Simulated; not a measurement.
Energy profile

The step: CH₅BO₂ ([CH3][B]([OH])[OH]) + AsH₃ → BAsH₄O₂ ([OH][B]([OH])[AsH2]) + CH₄; bonds formed: B1–As6, C2–H5; bonds broken: B1–C2, H5–As6 (atoms numbered as in the saddle structure below).

B1  (-0.428, -0.096, -0.417)
C2  (0.081, -0.837, 1.122)
O3  (-0.085, -0.913, -1.507)
O4  (-1.732, 0.356, -0.165)
H5  (0.542, 0.296, 0.384)
As6  (0.884, 1.733, -0.861)
H7  (-0.035, -0.262, 2.040)
H8  (-0.741, -1.557, 1.069)
H9  (1.033, -1.365, 1.094)
H10  (-0.665, -1.677, -1.570)
H11  (-2.115, 0.769, -0.942)
H12  (2.285, 1.149, -0.752)
H13  (0.977, 2.403, 0.505)
(Å)

Electronic energies by CCSD(T) at an estimated basis limit (MP2 extrapolated from triple and quadruple zeta, plus CCSD(T) − MP2 in triple zeta), on PBE0-D4/def2-TZVP structures; CH$_{8}$AsBO$_{2}$, closed shell; no counterpoise correction. Basis: def2-TZVPP and def2-QZVPP; cores frozen in the correlated methods. Filled d shells of the heavier atoms are correlated. The def2 sets are not built for correlating such inner shells, so the correlated values are less sure here. Extrapolation: Hartree–Fock as exp(−7.88 √X), correlation as X^−2.97.

**Question.** Give the profile in eV, counted from the separated reactants. (An estimate is asked for; the value comes from the calculation.)

**Answer.** The calculation gives:
```tsv
point	eV
separated: CH$_{5}$BO$_{2}$ (linked as [CH3][B]([OH])[OH]; B1, C2, O3, O4, H7, H8, H9, H10, H11; singlet) + AsH$_{3}$ (H5, As6, H12, H13; singlet)	0.000
start structure	-0.086
saddle	2.316
end structure	-0.150
separated: BAsH$_{4}$O$_{2}$ (linked as [OH][B]([OH])[AsH2]; B1, O3, O4, As6, H10, H11, H12, H13; singlet) + CH$_{4}$ (C2, H5, H7, H8, H9; singlet)	-0.090
```

T1 diagnostic: at most 0.013.

For scale, one of the runs: CCSD(T)/def2-TZVPP, 284 basis functions, launched by `dft run in.yaml --threads 8 --pin off --events-out ev --progress --plain --max-ram 19148MiB`. The run took 4.9 min on 8 CPU threads of an Arm Neoverse V1 (shared host), with 8.7 GiB of host memory at its peak.
